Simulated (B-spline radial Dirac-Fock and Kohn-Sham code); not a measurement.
**Es⁴⁹⁺: scattering cross sections and density moments**

System: Es⁴⁹⁺ in the configuration 1s2 2s2 2p6 3s2 3p6 3d10 4s2 4p6 4d10 4f4.

Method: configuration-average Dirac-Fock orbitals. Computed with a radial finite-basis atomic code.

| Item | Value |
| --- | --- |
| Sum of ⟨r⟩ | 9.025 bohr |
| Sum of ⟨r²⟩ | 2.427 bohr² |
| Sum of ⟨1/r⟩ | 818.25 per bohr |
| Langevin diamagnetic susceptibility | -1.92 × 10⁻⁶ cm³/mol |
| Lamb shielding (α²/3)Σ⟨1/r⟩ | 14520 ppm |

Coherent scattering is the Thomson cross section weighted by f₀², without anomalous dispersion; incoherent scattering is Klein-Nishina weighted by S. The Lamb formula is the non-relativistic shielding expression. Electron correlation is left out. A dash stands where the photon energy is too low for the impulse approximation behind that column.

```
hν (keV)  coherent (b)  incoherent (b)  incoherent per electron (b)
       1          1659               –                            –
       2          1648               –                            –
       5          1571               –                            –
  8.0478          1442               –                            –
      10          1343               –                            –
 17.4793         957.1           5.389                        0.108
      20         847.4           6.340                        0.127
      30         547.0           9.553                        0.191
```
